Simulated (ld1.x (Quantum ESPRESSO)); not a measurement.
## Building the TM semilocal potential for Pu (PW91, scalar-relativistic).

* Element: Pu
* Generator: ld1.x (Quantum ESPRESSO) 7.5
* Type: norm-conserving Troullier–Martins (semilocal form)
* Functional: PW91
* Relativity: scalar-relativistic
* Frozen core: [Xe] 4f14 5d10
* Valence charge: 16
* Reference configuration: 5f6 6s2 6p6 6d0.5 7s1.5 7p0
* Partial waves: 6p (bound): rc 2.10 bohr; 6d (bound): rc 3.15 bohr; 5f (bound): rc 1.10 bohr; 6s (bound): rc 1.85 bohr
* Local potential: the s channel
* Core correction: Bessel-smoothed model core inside 0.70 bohr

Occupied shells without a wave of their own: 7s. They enter only through the test configuration that unscreens the potential, and ld1.x also counts them in the model core charge.

All-electron outer shells of the reference configuration (PW91, scalar-relativistic, ld1.x):

```
shell  level (eV)  outermost node (bohr)  outermost maximum (bohr)
   5p     -222.83                   0.39                      0.67
   5d     -105.77                   0.41                      0.76
   6s      -48.79                   0.75                      1.29
   6p      -22.16                   0.85                      1.56
   7s       -3.80                   1.69                      3.51
   5f       -1.76                   0.42                      0.99
   6d       -1.23                   1.03                      2.51
   7p       -0.99                   2.19                      5.24
```

What the tests gave:

| Property | Result |
| --- | --- |
| Cutoffs needed | 160 Ry and 180 Ry (the cutoffs (Ry, on a coarse ladder) from which the occupation-weighted sum of valence levels, in a spherical-Bessel basis at the reference potential, stays within 10 and 1 mRy of its value at 400 Ry) |
| Ghost test | no extra level below or beside the all-electron valence levels (p, d, f, s tested); the semilocal form is local in each channel, so this says nothing of the separable form that plane-wave codes build from it (spherical-Bessel basis up to 400 Ry, 20 bohr box) |
| Configuration tests | 1 of 7 tests not solved or not reliable; not counted: 5f6 6s2 6p6 6d0 7s1 7p1 (pseudo-atom not self-consistent, printed error -1228 eV) |

ld1.x takes every shell without a wave as core, so the model core holds the 7s electrons as well and exchange and correlation see them twice. This cancels in the reference configuration, but the file is broken for other ones, and its errors say nothing about a proper core correction.

Generation and tests took about 3.6 s on one core of a shared server CPU.
